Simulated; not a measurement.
Two structures of C$_{2}$H$_{7}$GaS, singlet, reached by relaxing down either side of one saddle point (PBE0-D4/def2-TZVP). Energies are electronic, without zero-point energy. Program: an electronic-structure code. Basis: def2-TZVPP and def2-QZVPP. Cores are frozen in the correlated methods. Filled d shells of the heavier atoms are correlated. The def2 sets are not built for correlating such inner shells, so the correlated values are less sure here. Extrapolation: Hartree–Fock as exp(−7.88 √X), correlation as X^−2.97. First:

Ga1  (-0.165, 0.030, -0.304)
C2  (1.334, -1.049, 0.370)
S3  (-0.781, -0.214, -2.420)
H4  (0.144, -1.142, -2.712)
C5  (-1.206, 1.341, 0.721)
H6  (1.004, -1.664, 1.211)
H7  (1.746, -1.703, -0.399)
H8  (2.130, -0.396, 0.737)
H9  (-2.017, 1.764, 0.127)
H10  (-0.558, 2.156, 1.056)
H11  (-1.631, 0.876, 1.614)
(Å)

Second:

```xyz
11
angstrom
Ga -1.2321 0.6636 -1.1451
C 1.4743 -1.2778 0.0966
S -1.2658 -0.0232 -3.0352
H 1.1302 -1.3509 -0.9357
C -1.2246 1.3431 0.6629
H 0.6735 -1.5703 0.7767
H 2.3228 -1.9462 0.2397
H 1.7878 -0.2558 0.3130
H -2.0402 2.0552 0.7952
H -0.2763 1.8427 0.8650
H -1.3495 0.5194 1.3667
```

**Question.** Which bonds change from the first to the second?

**Answer.** C₂H₇GaS ([CH3][Ga]([CH3])[SH]) → CH₃GaS ([CH3][Ga][S]) + CH₄; bonds formed: C2–H4; bonds broken: Ga1–C2, S3–H4.

**Question.** Give the saddle point's structure and its height above each. (Judge from chemistry; the value comes from the calculation.)

**Answer.** Computed: 209.0 kJ/mol above the first and 167.9 kJ/mol above the second (CCSD(T) at an estimated basis limit (MP2 extrapolated from triple and quadruple zeta, plus CCSD(T) − MP2 in triple zeta)).
```json
{"atom": "Ga1", "x (Å)": "-0.5235", "y (Å)": "0.2164", "z (Å)": "-0.6642"}
{"atom": "C2", "x (Å)": "1.1584", "y (Å)": "-1.0390", "z (Å)": "-0.0145"}
{"atom": "S3", "x (Å)": "-0.4774", "y (Å)": "-0.5567", "z (Å)": "-2.6282"}
{"atom": "H4", "x (Å)": "0.5897", "y (Å)": "-1.0262", "z (Å)": "-1.3403"}
{"atom": "C5", "x (Å)": "-1.1730", "y (Å)": "1.3388", "z (Å)": "0.7856"}
{"atom": "H6", "x (Å)": "0.6807", "y (Å)": "-1.5497", "z (Å)": "0.8263"}
{"atom": "H7", "x (Å)": "1.7925", "y (Å)": "-1.7859", "z (Å)": "-0.5074"}
{"atom": "H8", "x (Å)": "1.8314", "y (Å)": "-0.2563", "z (Å)": "0.3467"}
{"atom": "H9", "x (Å)": "-2.0507", "y (Å)": "1.8991", "z (Å)": "0.4634"}
{"atom": "H10", "x (Å)": "-0.3924", "y (Å)": "2.0392", "z (Å)": "1.0871"}
{"atom": "H11", "x (Å)": "-1.4358", "y (Å)": "0.7203", "z (Å)": "1.6454"}
```

No T1 diagnostic of these runs exceeds 0.016. The start structure is not quite a true minimum (one mode of 27i cm⁻¹).

Labels in which every atom is bracketed show which atoms are joined, not bond orders.

For scale, one of the runs: CCSD(T)/def2-TZVPP, 250 basis functions, launched by `dft run in.yaml --threads 8 --pin off --events-out ev --progress --plain --max-ram 19148MiB`. The run took 100 s on 8 CPU threads of an Arm Neoverse V1 (shared host), with 5.2 GiB of host memory at its peak.
